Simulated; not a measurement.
All-electron atom: the bohrium ion Bh+ in [Rn] 5f14 6d4 7s2 (the NIST ground configuration). Calculated with a radial shooting solver on a logarithmic mesh with Libxc functionals: Dirac Kohn-Sham, PBE, spin-unpolarised, spherical densities, finite nucleus; open shells fill j = l - 1/2 first; Fermi nuclear charge, rms radius 5.97 fm (estimated from 0.836 A^(1/3) + 0.57 fm).

Spin-orbit splittings of the eigenvalues, e(l+1/2) - e(l-1/2), with zeta = 2 splitting/(2l+1) and mean radii in bohr:

| shell | occ. | splitting (eV) | zeta (eV) | <r> j=l-1/2 | <r> j=l+1/2 |
|---|---|---|---|---|---|
| 2p | 6 | 8390 | 5594 | 0.03454 | 0.04705 |
| 3p | 6 | 2007 | 1338 | 0.1074 | 0.1297 |
| 3d | 10 | 362.3 | 144.9 | 0.1108 | 0.1171 |
| 4p | 6 | 561.0 | 374.0 | 0.2446 | 0.2859 |
| 4d | 10 | 94.87 | 37.95 | 0.2780 | 0.2894 |
| 4f | 14 | 27.35 | 7.813 | 0.2696 | 0.2749 |
| 5p | 6 | 154.1 | 102.8 | 0.5080 | 0.5920 |
| 5d | 10 | 22.33 | 8.932 | 0.6345 | 0.6613 |
| 5f | 14 | 4.082 | 1.166 | 0.8217 | 0.8439 |
| 6p | 6 | 27.66 | 18.44 | 1.147 | 1.401 |
| 6d | 4 | 1.803 | 0.7213 | 1.994 | 2.145 |

Timing: the run behind this needed 0.29 s on one thread (processor not recorded).
